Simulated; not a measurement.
def2 core potentials replace the inner electrons of In.

Z-matrix (Å, degrees):
```
In
P 1 2.5122
H 2 1.4365 1 104.33
P 1 2.5122 2 111.73 3 -173.26
H 4 1.4365 1 104.33 2 173.26
P 1 2.5617 2 111.19 3 61.86
H 6 1.4336 1 105.15 2 -66.33
H 6 1.4336 7 97.35 1 107.93
In 4 2.5837 5 107.53 1 119.83
H 9 1.7388 4 114.48 5 55.01
P 9 2.5225 10 121.79 4 -132.87
In 11 2.5225 9 118.92 10 -173.07
H 12 1.7388 11 121.79 9 173.07
In 11 2.5845 9 110.87 10 -42.81
H 14 1.7399 11 111.08 9 -171.59
H 14 1.7399 15 129.30 11 144.46
P 1 2.6841 2 107.40 3 -55.73
H 17 1.4318 1 114.72 2 63.45
H 17 1.4318 18 98.33 1 -122.19
In 17 2.5851 18 108.13 19 -112.27
P 20 2.5210 17 107.61 18 -67.90
H 21 1.4363 20 104.13 17 66.12
P 20 2.5210 21 110.15 22 -176.85
H 23 1.4363 20 104.13 21 176.85
In 21 2.5730 22 105.81 20 -115.87
H 25 1.7342 21 118.21 22 -53.02
P 25 2.5450 26 121.47 21 127.93
H 27 1.4360 25 102.87 26 49.79
In 27 2.5450 28 102.87 25 -122.56
H 29 1.7342 27 121.47 28 -49.79
P 20 2.6429 21 111.36 22 -52.78
H 31 1.4315 20 110.07 21 64.95
H 31 1.4315 32 97.82 20 -114.77
In 31 2.6214 32 108.82 33 -113.00
H 34 1.7290 31 116.88 32 52.77
P 34 2.5897 35 122.20 31 118.28
H 36 1.4330 34 105.48 35 -46.34
H 36 1.4331 37 96.65 34 -106.11
P 34 2.5897 35 122.20 31 -118.28
H 39 1.4330 34 105.48 35 46.34
H 39 1.4331 40 96.65 34 106.11
In 2 2.7147 3 114.13 1 117.41
H 42 1.7405 2 101.92 3 59.31
P 42 2.5281 43 121.36 2 -110.50
In 44 2.5281 42 116.96 43 179.96
H 45 1.7405 44 121.36 42 -179.96
P 42 2.5794 43 113.20 2 115.71
H 47 1.4348 42 106.48 43 -51.70
In 47 2.5402 48 104.92 42 128.60
H 49 1.7374 47 122.17 48 46.15
P 49 2.5402 50 122.17 6 111.59
H 51 1.4348 49 104.92 50 -46.15
In 44 2.5993 42 112.75 43 46.82
H 53 1.7445 44 108.93 42 175.85
H 53 1.7445 54 127.85 11 113.85
In 44 2.6675 42 103.93 43 -66.18
H 56 1.7466 44 105.13 42 50.99
H 56 1.7466 57 126.34 44 -122.31
P 56 2.6258 57 108.37 58 -131.02
H 59 1.4373 56 100.34 57 70.09
In 59 2.6008 60 99.83 56 121.04
H 61 1.7450 59 111.66 60 -71.02
H 61 1.7478 62 125.88 47 119.54
In 59 2.6008 60 99.83 61 117.92
H 64 1.7450 59 111.66 60 71.02
H 64 1.7478 65 125.88 51 -119.54
```
Charge 0, multiplicity 1.

Task: Estimate the HOMO, vertical ionisation energy (Delta-SCF), HOMO–LUMO gap, vertical electron affinity (Delta-SCF), dipole moment, LUMO and total energy that PBE-D3(BJ)/def2-SVP returns for this input.

Result: 
```json
{
  "HOMO": "-4.85 eV",
  "vertical ionisation energy (Delta-SCF)": "6.30 eV",
  "HOMO–LUMO gap": "1.61 eV",
  "vertical electron affinity (Delta-SCF)": "1.90 eV",
  "dipole_moment": "34.49 D",
  "LUMO": "-3.25 eV",
  "total_energy": "-7990.5893 Ha"
}
```
